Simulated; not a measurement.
Several settings on one geometry of Nb(OEt)4 (C₈H₂₀NbO₄) (that of the charge 0 doublet, r2SCAN-D4/def2-SVP). The program on 2 threads of AMD EPYC 7R13 on a shared host and a share (18 GiB) of an NVIDIA H100 80GB HBM3; times are rough.

```csv
atom,x (Å),y (Å),z (Å)
Nb1,0.139,-0.501,-0.107
O2,-0.093,0.255,1.631
C3,0.140,1.404,2.399
C4,1.617,1.594,2.701
H5,-0.261,2.294,1.872
H6,-0.429,1.306,3.343
H7,1.777,2.488,3.324
H8,2.017,0.719,3.236
H9,2.192,1.716,1.768
O10,1.408,-0.567,-1.535
C11,2.148,0.306,-2.344
C12,3.003,1.265,-1.532
H13,2.791,-0.302,-3.009
H14,1.454,0.877,-2.994
H15,3.599,1.914,-2.193
H16,2.371,1.911,-0.900
H17,3.693,0.710,-0.876
O18,-0.985,0.769,-0.983
C19,-2.303,1.167,-1.244
C20,-2.923,1.868,-0.047
H21,-2.295,1.842,-2.121
H22,-2.911,0.284,-1.527
H23,-3.959,2.171,-0.266
H24,-2.930,1.203,0.831
H25,-2.346,2.770,0.213
O26,0.246,-2.321,0.424
C27,-0.414,-3.541,0.620
C28,-1.352,-3.877,-0.526
H29,0.354,-4.330,0.725
H30,-0.972,-3.507,1.577
H31,-1.841,-4.850,-0.358
H32,-2.138,-3.111,-0.625
H33,-0.799,-3.926,-1.477
```

Totals from different functionals, basis sets or treatments of relativity can't be compared as stabilities.

In the def2 sets Nb takes a core potential; there is no spin–orbit coupling.

The spins typed aren't always the lowest for that charge.

Question: Give the basis size and estimate the energy, ⟨S²⟩, dipole and time of these runs.

```tsv
run	method	charge	state	further keys
1	UKS ωB97M-V/def2-TZVP	0	doublet	fitting: {mean_field: def2-universal-jkfit}; final_grid: {core_spheres: 5, valence_spheres: 4, degree: 11}; forces asked
2	ROKS PBE0-D4/def2-SVPD	0	quartet	fitting: {mean_field: def2-universal-jkfit}; scf: {omitted_lower_state_checks: [starts]}; forces asked
3	UKS SVWN5/def2-mTZVPP	1	singlet	scf: {omitted_lower_state_checks: [starts]}; forces asked
```

Answer: 
```
run  functions  energy (Eh)  ⟨S²⟩  dipole (D)  wall time
  1        532    -674.8084  0.75        1.20       18 s
  2        446    -673.6166     –        2.20       11 s
  3        381    -669.7033  0.00           –       10 s
```
